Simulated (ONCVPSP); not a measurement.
# PBE ONCV dataset for At (Z = 85), scalar-relativistic all-electron reference.

astatine, optimised norm-conserving Vanderbilt (ONCV), made with ONCVPSP 4.0.1 (PBE, scalar-relativistic). Core [Kr] 4d10 4f14, reference 5s2 5p6 5d10 6s2 6p4 (charge +1). Waves: 5s+6s: rc 1.20 bohr, ncon 5, nbas 8, qcut 9.1 1/bohr, 2 projectors; 5p+6p: rc 1.65 bohr, ncon 4, nbas 7, qcut 7.2 1/bohr, 2 projectors; 5d: rc 1.65 bohr, ncon 4, nbas 8, qcut 7.9 1/bohr, 3 projectors, debl 0.9 Ha. Local part: polynomial inside 1.15 bohr (lpopt 5, dvloc0 3 Ha). Core correction: Teter function, fcfact 2, rcfact 1.55.

In the d channel the program set the typed energies aside and used -1.785, 0.250, 1.150 Ha.

Poles of the logarithmic derivatives, all-electron (AE) and pseudo (PS). s: poles at -6.1 (AE) and -6.1 (PS) Ha. p: poles at -4.4, 4.9 (AE) and -4.4, 4.8 (PS) Ha. d: poles at -1.2 (AE) and -1.2 (PS) Ha. Test radii: s 1.22, p 1.67, d 1.67 bohr.

- Cutoffs needed: 62 Ha and 115 Ha (the cutoffs (Ha) at which the residual kinetic energy of the hardest occupied pseudo-wave falls to 1 and 0.1 mHa per electron)
- Ghost test: no bound ghost flagged; GHOST(+) flagged for s at 448.0 eV
- Largest excitation error: -26 meV (all-electron minus pseudo) for 5s2 5p6 5d10 6s2 6p2, out of 4 test configurations
- rms error of d²Exc/dni dnj: 4.22 mHa without and 0.60 mHa with the model core

The ONCVPSP run behind this needed 6 s on one thread (processor not recorded).
